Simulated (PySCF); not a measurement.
**How the electrostatic solvation energy scales with the dielectric constant**

System: CH$_{4}$BCl$_{2}$N, singlet, geometry from GFN2-xTB. Level: PBE0/6-31G (PySCF). Sums are taken with unrounded values, so a last digit can differ.

IEF-PCM at a fixed geometry gives E(solvent) - E(gas) = -4.48 kcal/mol in acetonitrile (ε = 35.688). Other solvents: methanol (ε = 32.613), chloroform (ε = 4.7113), toluene (ε = 2.3741).

Question: Estimate the other solvents by scaling with f(ε) = (ε - 1)/(2ε + 1) (Onsager, for a dipole).

Answer: f = 0.4793 for acetonitrile; each estimate is -4.48 × f(ε)/0.4793.
| solvent | f(ε) | estimate (kcal/mol) | IEF-PCM run (kcal/mol) |
|---|---|---|---|
| methanol | 0.4774 | -4.46 | -4.46 |
| chloroform | 0.3561 | -3.33 | -3.28 |
| toluene | 0.2390 | -2.23 | -2.18 |
The scaling leaves out higher multipoles, the cavity's shape and the solute's polarisation. Cavity and dispersion terms are in neither column.
